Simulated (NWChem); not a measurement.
System: CH3FN2OSi; SMILES N[Si@]1(OC=N1)F

The following NWChem deck was run.

```
start job
memory heap 200 mb stack 900 mb global 1100 mb
geometry units angstroms noautosym nocenter noautoz
  N     -1.208624     1.453373    -0.202868
  Si     0.026157     0.319066    -0.113298
  F      1.407100     1.134843    -0.016328
  N     -0.049579    -1.148852    -1.083495
  C     -0.043625    -1.731705     0.062204
  O      0.017088    -0.908012     1.141603
  H     -1.093371     2.416570     0.085768
  H     -2.158377     1.214511    -0.457003
  H     -0.085910    -2.813192     0.265264
end
basis spherical
  N library pcsseg-1
  Si library pcsseg-1
  F library pcsseg-1
  C library pcsseg-1
  O library pcsseg-1
  H library pcsseg-1
end
dft
  xc pbe0
  iterations 150
end
property
  shielding
end
task dft property
```

Geometry: optimised at PBE0/def2-SVP.

GIAO values for the isolated, static molecule; σ is the absolute isotropic shielding, δ = σ(reference) − σ with the isolated reference molecule computed at the same levels (13C: tetramethylsilane, 19F: trichlorofluoromethane, 1H: tetramethylsilane, 15N: ammonia, 17O: water, 29Si: tetramethylsilane).

Atoms are numbered as in the input.

Question: Predict the main results of this run. (PBE0/pcSseg-1, GIAO.) Quantities: δ N1 (ppm); δ Si2 (ppm); δ F3 (ppm); δ N4 (ppm); δ C5 (ppm); δ O6 (ppm); δ H8 (ppm).

Answer: The δ N1 (ppm) comes out as 27.3 and the δ Si2 (ppm) is -30.4. The δ F3 (ppm) is -154.1. The δ N4 (ppm) comes out as 285.0 and the δ C5 (ppm) is 184.5. The δ O6 (ppm) is 275.0 and the δ H8 (ppm) comes out as 1.51.
